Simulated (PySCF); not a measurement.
# Fr(53+): ionisation energy

Fr(53+) [Ar] 3d10 4s2 4p4 [4p1/2^2 4p3/2^2, M_J = 2] → Fr(54+) [Ar] 3d10 4s2 4p3 [4p1/2^2 4p3/2^1, M_J = 3/2], as a difference of total energies. Calculation: PySCF 2.14, in an even-tempered Gaussian basis (16 s from 8.3 bohr⁻², ratio 2.8; 14 p from 11 bohr⁻², ratio 2.8; 8 d from 19 bohr⁻², ratio 2.8; 4 f from 47 bohr⁻², ratio 3); the two-component X2C-1e Hamiltonian. Correlated levels: [Ne] frozen; the 78 highest virtual spinors dropped. "Screened" scales the spin-orbit matrix elements by Boettger's factors to mimic the two-electron term; Breit and QED terms are absent.

```csv
method,ionisation energy (eV)
GHF (spin-free),3235.9
GMP2 (spin-free),3237.4
GHF (screened spin-orbit),3183.1
GMP2 (screened spin-orbit),3184.1
```

Breit and QED terms and the two-electron picture change are absent.

The spin-free rows relax to the high-spin LS determinant and lack the spin-orbit shift.

The labels give the starting determinants; with spin-orbit coupling the two ends relaxed to ⟨J²⟩ = 6.00, ⟨L²⟩ = 3.39, ⟨S²⟩ = 1.49 and ⟨J²⟩ = 3.75, ⟨L²⟩ = 2.68, ⟨S²⟩ = 1.56.

For comparison: 3190 ± 5 eV (theoretical estimate listed by NIST; NIST Atomic Spectra Database, ionization energies).
